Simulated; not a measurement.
A made-up structure of CHOSi2, doublet:

| atom | x (Å) | y (Å) | z (Å) |
| --- | --- | --- | --- |
| C1 | 0.2934 | 0.8617 | -0.3849 |
| Si2 | 0.4093 | -0.2499 | -1.7399 |
| Si3 | 0.2827 | -0.9051 | 0.7025 |
| O4 | 0.2549 | 1.2110 | 0.7739 |
| H5 | 0.2710 | 1.8513 | 1.5024 |

It is relaxed with PBE-D4/def2-SVP and then PBE0-D4/def2-TZVP. Atoms count as bonded within 1.22 times the sum of their covalent radii (H–H: 0.88 Å). The end point is not checked to be a true minimum.

Question: Does its bonding change? (Judge from chemistry; the calculation decides.)

Answer: The calculation gives: Yes. Formed: none; broken: Si3–O4.

Where it ends: The first stage lowers the energy by 2.92 eV in 17 steps. It ends as CHOSi₂ ([OH][C]1[Si][Si]1):
```
5
angstrom
C 0.3032 0.4817 0.1509
Si 0.1525 0.0515 -1.5416
Si 0.3873 -1.3785 0.2861
O 0.3686 1.3588 1.1536
H 0.2999 2.2554 0.8049
```

Labels in which every atom is bracketed show which atoms are joined, not bond orders.

For scale, one of the runs: PBE0-D4/def2-TZVP relaxation, 142 basis functions, launched by `dft run in.yaml --threads 2 --pin off --events-out ev --progress --plain --max-ram 4352MiB`. The run took about 17 s on 2 CPU threads of an Intel Xeon 6975P-C (shared host).
